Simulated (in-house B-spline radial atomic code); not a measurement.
Ionisation energies with and without relativity, with size and susceptibility from the Dirac run. Dirac energy differences include first-order Breit, QED and recoil terms. NIST's values go from ground level to ground level; the uncertainty of those that are theory runs from under 0.1 % in few-electron ions to several per cent in heavy many-electron ones. Computed with a B-spline radial code for spherical atoms: non-relativistic Hartree-Fock and Dirac-Hartree-Fock, averages of the configuration (point nuclei without relativity, finite nuclei with it).

Some pairs differ by more than the removed electron.

```
ion           configuration     configuration after  ionisation non-relativistic (eV)  ionisation Dirac Breit and QED (eV)  tabulated value (eV)  tabulated kind  radius at density 0.001 (bohr)  diamagnetic susceptibility (10⁻⁶ cm³/mol)
 Cs                [Xe] 6s1       [Kr] 4d10 5s2 5p6                             3.356                                3.475              3.893906        measured                           4.627                                    -74.134
 Ba                [Xe] 6s2                [Xe] 6s1                             4.134                                4.277              5.211665        measured                            5.56                                    -82.027
 La            [Xe] 5d1 6s2                [Xe] 5d2                                 ?                                    ?                     ?        measured                               ?                                          ?
 Ce        [Xe] 4f1 5d1 6s2            [Xe] 4f1 5d2                             4.007                                5.082                5.5386        measured                           5.506                                    -78.096
 Pr            [Xe] 4f3 6s2            [Xe] 4f3 6s1                             4.307                                4.499                5.4702  semi-empirical                           5.459                                    -76.266
 Nd            [Xe] 4f4 6s2            [Xe] 4f4 6s1                             4.357                                4.562                 5.525        measured                           5.429                                    -74.551
 Pm            [Xe] 4f5 6s2            [Xe] 4f5 6s1                             4.404                                4.623               5.58187        measured                             5.4                                    -72.918
 Sm            [Xe] 4f6 6s2            [Xe] 4f6 6s1                             4.451                                4.682              5.643722        measured                           5.372                                    -71.359
 Eu            [Xe] 4f7 6s2            [Xe] 4f7 6s1                             4.496                                4.741              5.670385        measured                           5.345                                    -69.867
 Gd        [Xe] 4f7 5d1 6s2        [Xe] 4f7 5d1 6s1                             4.836                                5.196                6.1498        measured                           5.325                                    -68.727
 Tb            [Xe] 4f9 6s2            [Xe] 4f9 6s1                             4.582                                4.856                5.8638        measured                           5.292                                    -67.058
 Dy           [Xe] 4f10 6s2           [Xe] 4f10 6s1                             4.624                                4.913              5.939061        measured                           5.266                                    -65.732
 Ho           [Xe] 4f11 6s2           [Xe] 4f11 6s1                             4.665                                4.971                6.0215        measured                           5.241                                    -64.454
 Er           [Xe] 4f12 6s2           [Xe] 4f12 6s1                             4.706                                5.028                6.1077        measured                           5.216                                     -63.22
 Tm           [Xe] 4f13 6s2           [Xe] 4f13 6s1                             4.746                                5.085              6.184402        measured                           5.191                                    -62.026
 Yb           [Xe] 4f14 6s2           [Xe] 4f14 6s1                             4.785                                5.142               6.25416        measured                           5.166                                    -60.871
 Lu       [Xe] 4f14 5d1 6s2           [Xe] 4f14 6s2                             5.633                                4.356              5.425871        measured                           5.158                                    -60.695
 Hf       [Xe] 4f14 5d2 6s2       [Xe] 4f14 5d1 6s2                             6.855                                5.444               6.82507        measured                           5.066                                    -59.344
 Ta       [Xe] 4f14 5d3 6s2       [Xe] 4f14 5d3 6s1                             5.731                                6.562              7.549571        measured                           4.963                                    -57.919
  W       [Xe] 4f14 5d4 6s2       [Xe] 4f14 5d4 6s1                             5.942                                6.895               7.86403        measured                           4.863                                     -56.52
 Re       [Xe] 4f14 5d5 6s2       [Xe] 4f14 5d5 6s1                             6.128                                7.201               7.83352        measured                           4.768                                    -55.172
 Os       [Xe] 4f14 5d6 6s2       [Xe] 4f14 5d6 6s1                             6.294                                7.487               8.43823        measured                            4.68                                    -53.882
 Ir       [Xe] 4f14 5d7 6s2       [Xe] 4f14 5d7 6s1                             6.445                                7.758               8.96702        measured                           4.597                                    -52.646
 Pt       [Xe] 4f14 5d9 6s1           [Xe] 4f14 5d9                             5.833                                7.450               8.95883        measured                           4.362                                    -48.563
 Au      [Xe] 4f14 5d10 6s1          [Xe] 4f14 5d10                             5.916                                7.655              9.225554        measured                           4.285                                    -47.484
 Hg      [Xe] 4f14 5d10 6s2      [Xe] 4f14 5d10 6s1                             6.830                                8.514               10.4375        measured                           4.381                                    -49.244
 Tl  [Xe] 4f14 5d10 6s2 6p1      [Xe] 4f14 5d10 6s2                                 ?                                    ?                     ?        measured                               ?                                          ?
 Pb  [Xe] 4f14 5d10 6s2 6p2  [Xe] 4f14 5d10 6s2 6p1                             6.207                                6.155               7.41668        measured                             4.8                                    -59.221
 Bi  [Xe] 4f14 5d10 6s2 6p3  [Xe] 4f14 5d10 6s2 6p2                                 ?                                    ?                     ?        measured                               ?                                          ?
 Po  [Xe] 4f14 5d10 6s2 6p4  [Xe] 4f14 5d10 6s2 6p3                             8.532                                8.576               8.41807        measured                           4.748                                    -60.791
 At  [Xe] 4f14 5d10 6s2 6p5  [Xe] 4f14 5d10 6s2 6p4                             9.738                                9.836               9.31751        measured                           4.668                                    -60.812
 Rn  [Xe] 4f14 5d10 6s2 6p6  [Xe] 4f14 5d10 6s2 6p5                            10.978                               11.139               10.7485        measured                           4.578                                    -60.582
```

Fill in the row of La.

ionisation non-relativistic (eV): 3.883; ionisation Dirac Breit and QED (eV): 4.910; tabulated value (eV): 5.5769; radius at density 0.001 (bohr): 5.544; diamagnetic susceptibility (10⁻⁶ cm³/mol): -79.984.

Fill in the row of Tl.

ionisation non-relativistic (eV): 5.067; ionisation Dirac Breit and QED (eV): 4.969; tabulated value (eV): 6.108287; radius at density 0.001 (bohr): 4.663; diamagnetic susceptibility (10⁻⁶ cm³/mol): -56.591.

Fill in the row of Bi.

ionisation non-relativistic (eV): 7.357; ionisation Dirac Breit and QED (eV): 7.351; tabulated value (eV): 7.285516; radius at density 0.001 (bohr): 4.804; diamagnetic susceptibility (10⁻⁶ cm³/mol): -60.365.

Time and hardware: 128 timed runs behind this needed 0.07 to 3.4 s of wall time each (median 0.84 s), on one thread (processor not recorded).
